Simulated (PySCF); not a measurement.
Structure problem from calculated spectra and properties.

Formula: C4H7NSi.

- UV, strongest line: among the 6 lowest singlet transitions: S3 at 6.73 eV (184 nm, f = 0.225) [TDDFT PBE0/def2-SVPD]
- Triplet: lowest triplet excitation (Tamm–Dancoff): 4.28 eV [TDA PBE0/def2-SVPD]
- Dipole: 3.84 D [PBE0/def2-SVPD]
- Rotational structure: rotational constants A, B, C: 9.850, 1.179, 1.126 GHz [GFN2-xTB]
- Polarisability: 78.6 au [PBE0/def2-SVPD]
- 1H NMR: chemical shifts (computed TMS as zero) by class: 6.05 (1 H), 5.54 (1 H), 5.36 (1 H), 4.27 (2 H), 2.22 (2 H) ppm [GIAO PBE0/pcSseg-1]
- UV, first state: lowest singlet excitation: 6.26 eV (198 nm, f = 0.089) [TDDFT PBE0/def2-SVPD]
- 13C NMR: chemical shifts (computed TMS as zero) by class: 139.5 (1 C), 123.9 (1 C), 123.5 (1 C), 24.0 (1 C) ppm [GIAO PBE0/pcSseg-1]
- NMR, other nuclei: isotropic shieldings of nuclei other than C and H, by class: -97 (1 N), 420 (1 Si) ppm [GIAO PBE0/pcSseg-1]

Electronic properties: PySCF, gas phase, density fitting. Levels stand in brackets. NMR shifts are as computed; neighbouring signals can stand in another order in a measured spectrum. The structure is a single GFN2-xTB conformer in the gas phase; no vibrational or solvent corrections. NMR classes are plain means over equivalent atoms (diastereotopic ones count apart unless rotation or inversion swaps them), as if these changed places fast.

**Question.** Propose a structure and show how it fits.

**Answer.** Numbering: `[CH2:1]=[CH:2][CH2:3][SiH2:4][C:5]#[N:6]`. Its formula, C4H7NSi, gives 3 degrees of unsaturation: 0 rings and 3 π bonds in the structure found. 4 carbons fall into 4 classes; from least to most shielded: alkene CH carbon [C2] (139.5 ppm), terminal =CH2 carbon [C1] (123.9 ppm), cyano carbon [C5] (123.5 ppm), sp3 carbon bound to silicon [C3] (24.0 ppm). Hydrogen classes from least to most shielded: 1 H on an alkene CH carbon, C2 (6.05 ppm), 1 H on a terminal =CH2 carbon, C1 (5.54 ppm), 1 H on a terminal =CH2 carbon, C1 (5.36 ppm), 2 H on an SiH2 silicon, Si4 (4.27 ppm), 2 H on an sp3 carbon bound to silicon, C3 (2.22 ppm). The other shieldings belong to: -97 ppm, cyano nitrogen [N6]; 420 ppm, SiH2 silicon [Si4]. S1 is mainly HOMO→LUMO (weight 0.75); the largest Löwdin shares of the orbital it empties are 0.36 on the terminal =CH2 carbon, 0.30 on the alkene CH carbon, 0.12 on the sp3 carbon bound to silicon and 0.06 on the SiH2 silicon, of the orbital it fills 0.19 on the SiH2 silicon, 0.18 on the cyano carbon, 0.17 on the cyano nitrogen and 0.12 on the alkene CH carbon. The optimised geometry has point group C1 and is an asymmetric top. Structure: `[SiH2](CC=C)C#N`. Computed isomers that give other values at the same levels: `CC#C/C=N/[SiH3]` (13C chemical shifts (computed TMS as zero) by class: 159.1 (1 C), 99.4 (1 C), 87.8 (1 C), 5.6 (1 C) ppm); `C/C=C/[SiH2]C#N` (13C chemical shifts (computed TMS as zero) by class: 161.7 (1 C), 123.9 (1 C), 123.5 (1 C), 27.4 (1 C) ppm); `C=N[SiH2]C#CC` (rotational constant A: 6.112 GHz; this holds for the one conformer computed). The assignments are read from this structure; whether some other isomer fits the data as well wasn't checked.

Conformer computed: `[CH2:1]=[CH:2][CH2:3][SiH2:4][C:5]#[N:6]`: C1–C2–C3–Si4 106°, C2–C3–Si4–C5 179°.

Cost: 5 timed runs behind this (inputs of 13 atoms) needed 10 to 26 s of wall time each (median 15 s), on one thread of Arm Neoverse N1 or Arm Neoverse V2 (where recorded). For example: PBE0/pcSseg-1 NMR shielding (3 runs), 10 to 26 s each; TDDFT PBE0/def2-SVPD, 15 s. The times give a sense of scale, and aren't a controlled comparison. Some hosts were shared, so the times are rough.
